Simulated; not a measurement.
`CB(N)F` + `[SiH3][Zn][Cl]` → `CB(N)[SiH3]` + `[F][Zn][Cl]`  (redistribution)

Calculated with an electronic-structure code (gas phase, PBE0-D4/def2-TZVP geometries, no zero-point term in ΔE). CCSD(T)/CBS is the MP2 limit (def2-TZVPP, def2-QZVPP) plus CCSD(T) − MP2 in def2-TZVPP, frozen cores. DFT in def2-TZVPP. B3LYP here is the variant with VWN-RPA as its local correlation; programs differ in this. Scalar relativity is left out up to krypton. Each species was taken in one conformer, which may not be the lowest.

`CB(N)F`:

Cartesian coordinates in Å:
```
C -0.627 -0.638 0.788
B 0.263 0.463 0.118
N 0.639 0.466 -1.227
F 0.706 1.485 0.876
H -0.086 -1.108 1.615
H -0.946 -1.424 0.101
H -1.522 -0.185 1.226
H 1.212 1.190 -1.625
H 0.361 -0.249 -1.873
```

`[SiH3][Zn][Cl]`:

Cartesian coordinates in Å:
```
Si 0.770 -0.191 0.366
Zn -1.301 0.323 -0.618
Cl -3.166 0.786 -1.505
H 0.655 -1.397 1.230
H 1.793 -0.461 -0.679
H 1.249 0.940 1.206
```

`CB(N)[SiH3]`:

Cartesian coordinates in Å:
```
C 0.759 0.869 1.145
B -0.097 -0.126 0.280
N -0.888 -1.092 0.896
Si -0.089 -0.049 -1.747
H 0.488 1.907 0.925
H 0.657 0.717 2.224
H 1.822 0.785 0.893
H -1.456 -1.754 0.394
H -0.946 -1.192 1.898
H 1.282 -0.247 -2.301
H -0.564 1.274 -2.249
H -0.967 -1.093 -2.358
```

`[F][Zn][Cl]`:

Z-matrix (Å, degrees):
```
Zn
F 1 1.739
Cl 1 2.073 2 180.0
```

Task: Is it downhill or uphill in electronic energy at CCSD(T)/CBS, and by how much? (Estimate.)

Result: The calculation gave: Uphill: ΔE = +125.8 kJ/mol.

Task: What do these levels give: PBE-D4, revPBE-D4, r2SCAN0-D4, B2PLYP, revPBE, B3LYP? (Estimate.)

Result: Computed: PBE-D4 135.0, revPBE-D4 128.8, r2SCAN0-D4 143.9, B2PLYP 137.9, revPBE 135.4, B3LYP 143.9 kJ/mol.

Task: What do rigid-rotor, harmonic-oscillator terms from PBE0-D4/def2-TZVP frequencies (298.15 K, 1 bar) make of the CCSD(T)/CBS value? (Estimate.)

Result: the program gave: ΔZPE = -1.2 kJ/mol, ΔH = +125.1 kJ/mol, ΔS = -3 J/(mol·K), ΔG = +126.2 kJ/mol.

Largest T1 diagnostic among the species: 0.016.

From r2SCAN to r2SCAN0 (25 % exact exchange), in def2-TZVPP and without D4, ΔE moves by +3.8 kJ/mol. At CCSD(T), def2-SVP lies +15.4 kJ/mol from the extrapolated value and def2-TZVPP +5.5 kJ/mol. The D4 term adds −4.6 kJ/mol with B3LYP and −2.6 kJ/mol with PBE0; it sums over pairs of atoms, weighted by their polarisabilities, and B3LYP, whose exchange is more repulsive, gets the larger term.

Wall-clock times of runs on species here (3 to 12 atoms): revPBE-D4/def2-TZVPP single point (4 runs), 0.75 to 4 s each on 2 to 4 threads; PBE0-D4/def2-TZVPP single point (4 runs), 1 to 5 s each on 2 to 4 threads; r2SCAN0-D4/def2-TZVPP single point (4 runs), 2 to 8.5 s each on 2 to 4 threads; PBE0-D4/def2-TZVP relaxation (4 runs), 4.8 to 54 s each on 2 to 4 threads; MP2/def2-QZVPP single point (2 runs), 13 to 39 s each on 2 threads; CCSD(T)/def2-TZVPP single point (2 runs), 3.1 s to 12 min each on 2 threads, plus one NVIDIA H100 GPU for one of the runs. They ran on various AMD EPYC and Arm Neoverse processors (where recorded). Some hosts and some GPUs were shared, and the program was a development build.
